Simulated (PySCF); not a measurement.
**TiI4: computed shieldings and shifts**

TiI4, I4Ti, point group Td.

Bonds: Ti1-I2 2.523 Å, Ti1-I3 2.526 Å, Ti1-I4 2.523 Å, Ti1-I5 2.523 Å.

GIAO calculations in PySCF 2.14.0 with density-fitted response routines on the PBE0-D3(BJ)/def2-SVP structure: isolated species, scalar relativity only through the core potential, equivalent atoms averaged; basis pcSseg-1 (pcSseg-2 on Ti, def2-TZVP on I).

**Question.** Give the isotropic shieldings (ppm) with B3LYP, PBE, PBE0.

**Answer.** 
```tsv
atoms	environment	B3LYP	PBE	PBE0
Ti1	Ti bonded to 4 I	-2301	-2018	-2224
HOMO–LUMO gap (eV)	–	3.71	2.36	4.12
```

**Question.** And the chemical shifts, against references computed in the same way?

**Answer.** 
```csv
atoms,"nucleus, reference",B3LYP,PBE,PBE0
Ti1,"⁴⁹Ti, TiCl4",1299,1030,1284
```

**Question.** Which part of the shielding of Ti1 depends on the functional?

**Answer.** Diamagnetic: B3LYP 1603, PBE 1605, PBE0 1603 ppm; paramagnetic: B3LYP -3904, PBE -3622, PBE0 -3827 ppm. The diamagnetic part, set mainly by inner electrons, hardly moves; the paramagnetic part goes with low-lying magnetically allowed excitations and carries the spread.

I is described by an effective core potential, so it has no shielding of its own here; spin–orbit effects on the atoms bonded to it, which can be large, are absent, and the values of these neighbours are rough.

Time and hardware: 3 timed runs behind this (inputs of 5 atoms) took 2 to 3.5 min of wall time each, on one thread of Arm Neoverse N1. The hosts were shared with other jobs, which can slow a run.
